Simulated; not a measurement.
Nb(NMe)(NH2)3 (CH₉N₄Nb). Charge 0, multiplicity 1. Geometry PBE0-D4/def2-SVP, basis def2-TZVP.

| run | HOMO (eV) | LUMO (eV) |
| --- | --- | --- |
| A | -5.52 | -0.56 |
| B | -5.12 | -0.62 |
| C | -7.85 | 0.58 |
| D | -6.57 | 0.12 |
| E | -9.68 | 1.96 |
| F | -5.24 | -0.71 |

In the def2 sets Nb takes a core potential; there is no spin–orbit coupling.

Problem. The runs used BHLYP, BLYP, HF, PBE, PBE0, r2SCAN. Estimate which is which.

Solution. A r2SCAN (0 % exact exchange); B BLYP (0 % exact exchange); C BHLYP (50 % exact exchange); D PBE0 (25 % exact exchange); E HF (100 % exact exchange); F PBE (0 % exact exchange). Exact exchange lowers occupied and raises empty levels; among semilocal functionals meta-GGAs tend to open the gap a little, and such runs are hard to tell apart. The gap grows from 4.50 eV (BLYP) to 11.64 eV (HF).

Cost: 6 timed runs behind this (inputs of 15 atoms) took 3.1 to 6.5 s of wall time each (median 5 s), on 2 threads of AMD EPYC 7R13. Of these: PBE0-D4/def2-TZVP single point, 5.5 s. The hosts were shared, so the times are rough. The program was a development build.
